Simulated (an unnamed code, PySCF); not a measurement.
Gas-phase reaction R1 + R2 → P1, each structure at its B3LYP-D3(BJ)/def2-TZVP stationary point, reached from a drawn start (curvature not checked).
R1: H2O (SMILES O), charge 0, multiplicity 1.
P1, BH7O2Sn (SMILES B[O][SnH3].O) (charge 0, multiplicity 1):
```csv
atom,x (Å),y (Å),z (Å)
O,0.6757,0.2011,0.1238
Sn,-1.2954,0.1265,0.5984
H,-1.6162,-1.4856,1.0209
H,-2.1178,0.7215,-0.7659
H,-1.4034,1.1967,1.9314
B,1.6320,0.9078,0.7426
H,1.3782,1.6032,1.6911
H,2.7534,0.8303,0.3226
O,-0.2298,-1.6237,-1.7069
H,0.4915,-1.0994,-1.3216
H,-0.2681,-1.3786,-2.6366
```
R2: BH5OSn (SMILES B[O][SnH3]), charge 0, multiplicity 1.

P less R. No zero-point or thermal terms; no spin–orbit coupling. One arrangement of each flexible species, with no search for the lowest. No counterpoise correction.

Cores are frozen in the correlated methods. In cc and def2 sets filled d and f shells under p-block atoms count as core.

Codes used: unnamed code (Gaussian basis) for Hartree–Fock, density functionals and correlated methods; PySCF for the D3/D4 terms. No computed number here is a measurement. Elements past Kr take the def2 small-core potentials, without spin–orbit coupling.

Question: What reaction energy does CAM-B3LYP-D3(BJ)/def2-TZVPPD give?

Answer: -7.1 kcal/mol

Question: Predict the reaction energy from CCSD(T)/def2-TZVPPD.

Answer: -6.8 kcal/mol

Question: What reaction energy does BHLYP/def2-TZVPPD give?

Answer: -5.4 kcal/mol

The unnamed code is an electronic-structure program.
